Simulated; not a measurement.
Results at the PBE0-D4/def2-TZVP geometry: LUMO energy (PBE0/def2-TZVPP) -1.31 eV; size of the dipole moment (B3LYP/def2-TZVPP) 2.02 D; HOMO energy (PBE0/def2-TZVPP) -6.40 eV.

Which molecule gave them?
A. `C[C@@]12[C@H]3[C@H]4[C@H]5[C@@H]1[Ti]45321678([CH3])([F])[C@@H]2[C@H]1[C@H]6[C@@]7(C)[C@@H]28`
B. `[F][Ti]1234([F])([Cl])[C@H]5[C@@H]1[C@@H]2[C@@H]3[C@H]54`
C. `CC[C@@]12[C@H]3[C@H]4[C@H]5[C@@H]1[Hf]4532([CH3])([Cl])[O]C`
D. `[F][Ti]1234([Cl])([Cl])[C@H]5[C@@H]1[C@@H]2[C@@H]3[C@H]54`

A. The others give `[F][Ti]1234([Cl])([Cl])[C@H]5[C@@H]1[C@@H]2[C@@H]3[C@H]54`: -2.81, 4.21, -7.86; `[F][Ti]1234([F])([Cl])[C@H]5[C@@H]1[C@@H]2[C@@H]3[C@H]54`: -2.45, 3.99, -7.93; `CC[C@@]12[C@H]3[C@H]4[C@H]5[C@@H]1[Hf]4532([CH3])([Cl])[O]C`: -0.69, 3.78, -7.08.

B3LYP here is the variant with VWN-RPA as its local correlation; programs differ in this.

Wall-clock times of runs on species here: PBE0-D4/def2-TZVP vibrational analysis (2 runs), 2.2 to 4.4 min each. They ran on one NVIDIA H100 GPU, with 2 threads of AMD EPYC 7R13. Shared hosts and GPUs; development build.
